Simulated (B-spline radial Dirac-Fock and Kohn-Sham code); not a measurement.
**Neutral nobelium: differential elastic cross section for electrons at 300 eV**

Model: relativistic (Dirac) partial waves in the static field of the Dirac-Fock atom with Furness-McCarthy exchange, without polarisation or absorption potentials. Program: a radial B-spline solver.

The run's input, task.json:

```json
{"items": [{
  "Z": 102,
  "q": 0,
  "cfg": [[1, 0, 2], [2, 0, 2], [2, 1, 6], [3, 0, 2], [3, 1, 6], [3, 2, 10], [4, 0, 2], [4, 1, 6], [4, 2, 10], [4, 3, 14], [5, 0, 2], [5, 1, 6], [5, 2, 10], [5, 3, 14], [6, 0, 2], [6, 1, 6], [7, 0, 2]],
  "A": 259,
  "rrms": 5.8989,
  "do": "elastic",
  "energies": [[300, 0]],
  "theta": [0, 1, 2, 3, 5, 7, 10, 15, 20, 25, 30, 40, 50, 60, 70, 80, 90, 100, 110, 120, 130, 140, 150, 160, 170, 180]
}]}
```

Run with: `python xray2_run.py task.json out`

| θ (°) | dσ/dΩ (Å²/sr) | Sherman function |
| --- | --- | --- |
| 0 | 35.2 | 0.000 |
| 1 | 34.4 | -0.001 |
| 2 | 32.2 | -0.001 |
| 3 | 28.7 | -0.002 |
| 5 | 20.3 | -0.004 |
| 7 | 12.5 | -0.008 |
| 10 | 5.06 | -0.020 |
| 15 | 1.17 | -0.050 |
| 20 | 0.866 | 0.003 |
| 25 | 0.993 | 0.057 |
| 30 | 0.896 | 0.098 |
| 40 | 0.247 | 0.262 |
| 50 | 0.0234 | -0.651 |
| 60 | 0.238 | -0.265 |
| 70 | 0.268 | -0.184 |
| 80 | 0.109 | -0.066 |
| 90 | 0.0457 | 0.461 |
| 100 | 0.0560 | 0.364 |
| 110 | 0.0276 | 0.057 |
| 120 | 0.0417 | -0.398 |
| 130 | 0.125 | -0.175 |
| 140 | 0.120 | -0.120 |
| 150 | 0.0163 | -0.143 |
| 160 | 0.0621 | 0.084 |
| 170 | 0.325 | 0.016 |
| 180 | 0.488 | 0.000 |

The total elastic cross section is 3.81 Å², the first transport cross section 1.28 Å² and the second, weighted with (3/2) sin²θ, 1.60 Å². The mean deflection is ⟨1 − cos θ⟩ = 0.336, and 12 % of the collisions scatter beyond 90°.

On this grid of angles the cross section has minima near 20°, 50°, 90°, 110°, 150°, from interference among the few low partial waves with large phase shifts.

Values without a named source are computed, but for edge energies of neutral atoms, which are taken from tables.
